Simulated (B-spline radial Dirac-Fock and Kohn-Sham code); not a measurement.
**Elastic scattering of 370 eV electrons by the free polonium atom**

Method: relativistic (Dirac) partial waves in the static field of the Dirac-Fock atom with Furness-McCarthy exchange, without polarisation or absorption potentials. Computed with an atomic code on a B-spline grid.

Input file task.json (cfg lists n, l and occupation; rrms is the nuclear radius in fm):

```json
{"items": [{
  "Z": 84,
  "q": 0,
  "cfg": [[1, 0, 2], [2, 0, 2], [2, 1, 6], [3, 0, 2], [3, 1, 6], [3, 2, 10], [4, 0, 2], [4, 1, 6], [4, 2, 10], [4, 3, 14], [5, 0, 2], [5, 1, 6], [5, 2, 10], [6, 0, 2], [6, 1, 4]],
  "A": 209,
  "rrms": 5.5628,
  "do": "elastic",
  "energies": [[370.0, 0]],
  "theta": [0, 0.5, 1, 2, 4, 8, 12, 16, 24, 32, 45, 60, 75, 90, 105, 120, 135, 150, 165, 180]
}]}
```

Command: `python xray2_run.py task.json out`

```
θ (°)  dσ/dΩ (a₀²/sr)  Sherman function
    0             132             0.000
  0.5             131             0.000
    1             130             0.000
    2             125             0.001
    4             107             0.001
    8            62.5             0.003
   12            31.6             0.007
   16            16.4             0.011
   24            4.76             0.005
   32           0.895            -0.077
   45            1.11            -0.001
   60           0.967             0.101
   75          0.0125            -0.039
   90           0.523            -0.166
  105           0.339            -0.148
  120         0.00570             0.290
  135           0.157             0.046
  150          0.0303            -0.238
  165           0.557            -0.022
  180            1.20             0.000
```

The total elastic cross section is 19.8 a₀², the first transport cross section 3.99 a₀² and the second, weighted with (3/2) sin²θ, 6.04 a₀². The mean deflection is ⟨1 − cos θ⟩ = 0.201, and 7.7 % of the collisions scatter beyond 90°.

On this grid of angles the cross section has minima near 32°, 75°, 120°, 150°, from interference among the few low partial waves with large phase shifts.

Phase shifts modulo π (rad) for κ = −1 to −5: -0.059, 0.776, 1.495, -1.229, -0.783.
